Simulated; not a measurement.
`C[Se]B(C)F` + `[SiH3]P` → `C[Se]P` + `CB(F)[SiH3]`  (redistribution)

Computed with an electronic-structure code on PBE0-D4/def2-TZVP structures; ΔE is electronic, products minus reactants. CBS: MP2 limit from def2 TZ/QZ plus the TZ coupled-cluster correction, frozen cores. This one scheme is used for every species. Functionals use def2-TZVPP. For Se outer-core shells are correlated without core-valence functions, which leaves a few kJ/mol of doubt a bond. Scalar relativity is left out up to krypton. Each species was taken in one conformer, which may not be the lowest.

CCSD(T)/CBS gives +97.8 kJ/mol.

Task: Another level gave +95.1 kJ/mol. Which?
A. MP2/def2-TZVPP
B. PBE0-D4/def2-TZVPP
C. revPBE/def2-TZVPP
D. CCSD(T)/def2-TZVPP

Result: B. PBE0-D4 95.1, revPBE 87.2, MP2/def2-TZVPP 106.2, CCSD(T)/def2-TZVPP 100.6 kJ/mol.

Largest T1 diagnostic among the species: 0.013.

Leaving LDA and LC-ωPBE aside and taking each functional with its dispersion term where it has one, the values, not all of them listed here, spread over 13.0 kJ/mol, from BLYP-D4 to B97M-V. LDA lies +8.6 kJ/mol from PBE without D4. In def2-TZVPP, CCSD(T) changes the Hartree–Fock value by +11.1 kJ/mol (the triples alone add +1.6 kJ/mol) and MP2 changes it by +16.7 kJ/mol. From PBE to PBE0 (25 % exact exchange), in def2-TZVPP and without D4, ΔE moves by +3.2 kJ/mol.

CCSD(T)/CBS has its own doubt, a few kJ/mol and more with outer-core shells, so smaller differences from it don't rank the levels.

Wall-clock times of runs on species here (7 to 11 atoms): BLYP-D4/def2-TZVPP single point (4 runs), 1.9 to 3.9 s each; PBE0-D4/def2-TZVPP single point (4 runs), 2.1 to 6 s each; PBE0-D4/def2-TZVP relaxation (4 runs), 15 to 46 s each; PBE0-D4/def2-TZVP vibrational analysis (4 runs), 87 s to 5.4 min each. They ran on 2 to 4 threads of Arm Neoverse V1 (where recorded). Some hosts were shared, so the times are rough. The program was a development build.
